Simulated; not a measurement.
`C[CH](F)[InH][F]` + GeH₄ → `[F][InH][GeH3]` + `CCF`  (formal exchange of groups at the In–C bond)

Calculated with an electronic-structure code (gas phase, PBE0-D4/def2-TZVP geometries, no zero-point term in ΔE). CBS: MP2 limit from def2 TZ/QZ plus the TZ coupled-cluster correction, frozen cores. DFT in def2-TZVPP. B3LYP here is the variant with VWN-RPA as its local correlation; programs differ in this. HSE06 is defined as in plane-wave codes. Elements past krypton have def2 core potentials. For Ge, In outer-core shells are correlated without core-valence functions, which leaves a few kJ/mol of doubt a bond. Scalar relativity is left out up to krypton. One conformer a species, not always the lowest.

```
             level  ΔE (kJ/mol)  difference from CCSD(T)/CBS
       LDA (SPW92)        -88.6                          5.0
            PBE-D4        -91.2                          2.4
         revPBE-D4        -87.3                          6.3
           BLYP-D4        -87.6                          6.0
         r2SCAN-D4        -92.4                          1.2
            B97M-V        -88.0                          5.6
           PBE0-D4        -97.6                         -4.0
          B3LYP-D4        -93.9                         -0.3
        r2SCANh-D4        -95.2                         -1.6
        r2SCAN0-D4        -98.9                         -5.3
          HSE06-D4        -97.8                         -4.2
          BHLYP-D4       -101.2                         -7.6
      CAM-B3LYP-D4        -92.9                          0.7
           ωB97X-V        -91.9                          1.7
           ωB97M-V        -93.2                          0.4
            B2PLYP        -95.9                         -2.3
          PBE-QIDH        -99.0                         -5.4
               PBE        -93.8                         -0.2
              BLYP        -93.4                          0.2
            r2SCAN        -93.1                          0.5
              PBE0        -99.8                         -6.2
             B3LYP        -98.0                         -4.4
           r2SCANh        -95.9                         -2.3
           r2SCAN0        -99.7                         -6.1
             HSE06        -99.7                         -6.1
             BHLYP       -103.3                         -9.7
         CAM-B3LYP        -95.0                         -1.4
           LC-ωPBE        -93.6                          0.0
RPA@PBE/def2-TZVPP        -86.2                          7.4
       HF/def2-SVP       -110.2                        -16.6
      MP2/def2-SVP        -94.9                         -1.3
     CCSD/def2-SVP        -98.4                         -4.8
     HF/def2-TZVPP       -108.9                        -15.3
    MP2/def2-TZVPP        -92.5                          1.1
SCS-MP2/def2-TZVPP        -92.4                          1.2
   CCSD/def2-TZVPP        -94.6                         -1.0
CCSD(T)/def2-TZVPP        -91.2                          2.4
    MP2/def2-QZVPP        -93.7                         -0.1
      HF/CBS(def2)       -108.3                        -14.7
     MP2/CBS(def2)        -94.9                         -1.3
       CCSD(T)/CBS        -93.6                            0
```

Largest T1 diagnostic among the species: 0.015.

Leaving LDA and LC-ωPBE aside and taking each functional with its dispersion term where it has one, the values spread over 13.8 kJ/mol, from BHLYP-D4 to revPBE-D4. LDA lies +5.2 kJ/mol from PBE without D4. From PBE to PBE0 (25 % exact exchange), in def2-TZVPP and without D4, ΔE moves by −6.0 kJ/mol. The D4 term adds +4.1 kJ/mol with B3LYP and +2.1 kJ/mol with PBE0; it sums over pairs of atoms, weighted by their polarisabilities, and B3LYP, whose exchange is more repulsive, gets the larger term.

CCSD(T)/CBS has its own doubt, a few kJ/mol and more with outer-core shells, so smaller differences from it don't rank the levels.

Wall-clock times of runs on species here (5 to 10 atoms): revPBE-D4/def2-TZVPP single point (4 runs), 0.65 to 2.9 s each on 2 to 4 threads; BHLYP-D4/def2-TZVPP single point (4 runs), 0.75 to 7.5 s each on 2 to 4 threads; CCSD(T)/def2-SVP single point (4 runs), 0.55 to 11 s each on 2 to 4 threads; LC-wPBE/def2-TZVPP single point (2 runs), 1.1 to 6 s each on 2 to 4 threads; CCSD(T)/def2-TZVPP single point (4 runs), 2.8 to 76 s each on 2 to 4 threads, plus one NVIDIA H100 GPU for one of the runs; PBE0-D4/def2-TZVP vibrational analysis (4 runs), 17 s to 3.1 min each on 2 to 4 threads. The processor was AMD EPYC 9R45 (where recorded). Some hosts and some GPUs were shared, and the program was a development build.
